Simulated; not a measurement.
Reactions of `CC(C)(C)C[SiH3]`.

Gas-phase electronic energies from the program, PBE0-D4/def2-TZVP geometries. CCSD(T)/CBS adds triple-zeta CCSD(T) − MP2 to the extrapolated MP2 energy (def2 sets, frozen cores). This one scheme is used for every species. Functionals use def2-TZVPP. B3LYP here is the variant with VWN-RPA as its local correlation; programs differ in this. Elements past krypton have def2 core potentials. For Mg, Nb outer-core shells are correlated without core-valence functions, which leaves a few kJ/mol of doubt a bond. Each species was taken in one conformer, which may not be the lowest.

```
                                                                                        reaction  B2PLYP (kcal/mol)  B3LYP-D4 (kcal/mol)  HF/CBS(def2) (kcal/mol)  PBE-D4 (kcal/mol)
                                       `CC(C)(C)C[SiH3]` + `OB(O)O` → `OB(O)OC[SiH3]` + `CC(C)C`               17.1                 17.4                     13.7               18.2
                                 `CC(C)(C)C[SiH3]` + `C=COC=O` → `C=COC(=O)[SiH3]` + `CC(C)(C)C`               -3.8                 -2.9                     -4.0               -3.0
                                   `CC(C)(C)C[SiH3]` + `NC(=O)S` → `O=C(S)N[SiH3]` + `CC(C)(C)C`              -17.0                -15.7                    -19.7              -13.4
                            `CC(C)(C)C[SiH3]` + `[OH][Mg][F]` → `[F][Mg][O][SiH3]` + `CC(C)(C)C`              -33.9                -31.7                    -40.0              -28.2
`CC(C)(C)C[SiH3]` + `[CH3][Nb](=[NH])([F])[Cl]` → `CC(C)(C)[N]=[Nb]([CH3])([F])[Cl]` + `C[SiH3]`               -9.7                 -8.3                     -8.3               -7.5
                                           `CC(C)(C)C[SiH3]` + `O=CO` → `O=COC[SiH3]` + `CC(C)C`               10.9                 11.4                      8.1               12.4
                                            `CC(C)(C)C[SiH3]` + CH₃OH → `COC(C)(C)C` + `C[SiH3]`                0.0                  0.5                     -1.7                1.3
                                                     `CC(C)(C)C[SiH3]` + H₂ → `CC(C)(C)C` + SiH₄              -10.7                 -8.6                    -16.2               -7.2
                         `CC(C)(C)C[SiH3]` + `OB(O)O[SiH3]` → `OB(O[SiH3])O[SiH3]` + `CC(C)(C)C`              -22.7                -22.5                    -27.7              -18.3
                                         `CC(C)(C)C[SiH3]` + `C#CS` → `C#CS[SiH3]` + `CC(C)(C)C`              -18.5                -17.4                    -19.7              -17.3
```

Task: Give the CCSD(T)/CBS values in the same order. (Estimate.)

Result: the program gave: 20.5, -2.2, -16.2, -32.1, -7.5, 14.2, 2.3, -7.9, -21.3, -17.4 kcal/mol.

Largest T1 diagnostic: 0.020, for `[CH3][Nb](=[NH])([F])[Cl]`.

Wall-clock times of runs on species here (2 to 21 atoms): PBE0-D4/def2-TZVPP single point (24 runs), 0.05 to 15 s each on 2 to 6 threads, plus one NVIDIA H100 GPU for 6 of the runs; PBE-D4/def2-TZVPP single point (24 runs), 0.1 to 15 s each on 2 to 6 threads, plus one NVIDIA H100 GPU for 6 of the runs; B3LYP-D4/def2-TZVPP single point (24 runs), 0.1 to 22 s each on 2 to 6 threads, plus one NVIDIA H100 GPU for 6 of the runs; PBE0-D4/def2-TZVP relaxation (24 runs), 0.15 to 59 s each on 2 to 6 threads, plus one NVIDIA H100 GPU for 6 of the runs; CCSD(T)/def2-TZVPP single point (24 runs), 0.1 s to 8.3 min each on 2 to 6 threads, plus one NVIDIA H100 GPU for 7 of the runs; PBE0-D4/def2-TZVP vibrational analysis (14 runs), 0.15 s to 3.8 min each on 2 to 4 threads. They ran on various AMD EPYC, Arm Neoverse and Intel Xeon processors (where recorded). Some hosts and some GPUs were shared with other jobs. The program was a development build.
